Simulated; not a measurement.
Reactions of `[CH3][SnH]([F])[SiH2]F`.

Program: an electronic-structure code. Geometries: PBE0-D4/def2-TZVP. ΔE: electronic, gas phase. CCSD(T)/CBS is the MP2 limit (def2-TZVPP, def2-QZVPP) plus CCSD(T) − MP2 in def2-TZVPP, frozen cores. This one scheme is used for every species. DFT in def2-TZVPP. Elements past krypton have def2 core potentials. For Ga, Ge, Sn outer-core shells are correlated without core-valence functions, which leaves a few kJ/mol of doubt a bond. Scalar relativity is left out up to krypton. Each species was taken in one conformer, which may not be the lowest.

```csv
reaction,r2SCAN-D4 (kJ/mol),ωB97M-V (kJ/mol)
`[CH3][SnH]([F])[SiH2]F` + `O[SiH2]F` → `F[SiH2]O[SiH2]F` + `[CH3][SnH2][F]`,-111,-116
`[CH3][SnH]([F])[SiH2]F` + `C#[C][GeH2][NH2]` → `C#[C][SnH]([CH3])[F]` + `[NH2][GeH2][SiH2]F`,16,14
`[CH3][SnH]([F])[SiH2]F` + H₂S → `[CH3][SnH]([F])[SH]` + `F[SiH3]`,-55,-56
`[CH3][SnH]([F])[SiH2]F` + `C=[CH][AlH2]` → `C=[CH][SnH]([CH3])[F]` + `F[SiH2][AlH2]`,48,49
`[CH3][SnH]([F])[SiH2]F` + `C=COC(C)=O` → `CC(=O)O[SiH2]F` + `C=[CH][SnH]([CH3])[F]`,-124,-136
`[CH3][SnH]([F])[SiH2]F` → `F[SiH2][CH](F)[SnH3]`,200,190
`[CH3][SnH]([F])[SiH2]F` + `FCCCl` → `[CH3][SnH]([F])[CH2]Cl` + `FC[SiH2]F`,29,23
`[CH3][SnH]([F])[SiH2]F` + `CC(O)(F)S` → `CC(O)(F)[SiH2]F` + `[CH3][SnH]([F])[SH]`,-70,-74
`[CH3][SnH]([F])[SiH2]F` + `[OH][Ga]([OH])[SH]` → `[OH][Ga]([SH])[SiH2]F` + `[CH3][SnH]([OH])[F]`,26,27
`[CH3][SnH]([F])[SiH2]F` + `CC(F)(F)CCl` → `CC(F)(F)[SiH2]F` + `[CH3][SnH]([F])[CH2]Cl`,44,39
```

Task: Give the CCSD(T)/CBS values in the same order. (Estimate.)

Result: the program gave: -114, 12, -59, 40, -144, 205, 22, -75, 26, 38 kJ/mol.

Largest T1 diagnostic: 0.014, for `C=COC(C)=O`.

Wall times of runs on species here (3 to 12 atoms): PBE0-D4/def2-TZVPP single point (26 runs), 0.25 to 6 s each; PBE0-D4/def2-TZVP vibrational analysis (16 runs), 2.9 s to 4.9 min each. They ran on 2 to 4 threads of various AMD EPYC, Arm Neoverse and Intel Xeon processors (where recorded). Some hosts were shared, and the program was a development build.
